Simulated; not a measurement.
Rf+, 103 electrons, occupied as [Rn] 5f14 6d1 7s2. All-electron calculation, scalar-relativistic Kohn-Sham, OLYP, spin-unpolarised, spherical densities, finite nucleus; Fermi nuclear charge, rms radius 5.95 fm (estimated from 0.836 A^(1/3) + 0.57 fm). Program: a radial shooting solver on a logarithmic mesh with Libxc functionals.

Radial electron density D(r) = 4 pi r^2 rho(r):

```
   r/bohr * D(r) (the largest magnitude, 212, reaches the edge; | marks zero)
 0.002728 |                            *
 0.003201 |                               *
 0.003756 |                                  *
 0.004373 |                                     *
 0.005132 |                                       *
 0.006022 |                                        *
 0.007011 |                                        *
 0.008228 |                                       *
 0.009655 |                                     *
  0.01124 |                                   *
  0.01319 |                                  *
  0.01548 |                                  *
  0.01802 |                                     *
  0.02115 |                                         *
  0.02482 |                                              *
  0.02889 |                                                   *
   0.0339 |                                                      *
  0.03978 |                                                     *
  0.04632 |                                                 *
  0.05435 |                                            *
  0.06378 |                                           *
  0.07425 |                                              *
  0.08714 |                                                   *
   0.1023 |                                                     *
    0.119 |                                                 *
   0.1397 |                                         *
   0.1639 |                                   *
   0.1908 |                                    *
    0.224 |                                        *
   0.2628 |                                       *
    0.306 |                               *
   0.3591 |                     *
   0.4214 |               *
   0.4905 |              *
   0.5756 |              *
   0.6755 |             *
   0.7864 |          *
   0.9229 |       *
    1.083 |     *
    1.261 |   *
     1.48 |  *
    1.736 | *
    2.021 |*
    2.372 |*
    2.784 *
     3.24 *
    3.803 *
    4.463 *
    5.195 *
    6.097 *
    7.154 *
    8.329 *
    9.774 *
```

D(r) has 5 maxima, at r = 0.00652, 0.0350, 0.101, 0.239, 0.549 bohr, and minima at 0.0141, 0.0623, 0.173, 0.475 bohr, inside which lie 1.80, 10.66, 30.30, 63.12 electrons.

Run time: the run behind this took 0.22 s on one thread (processor not recorded).
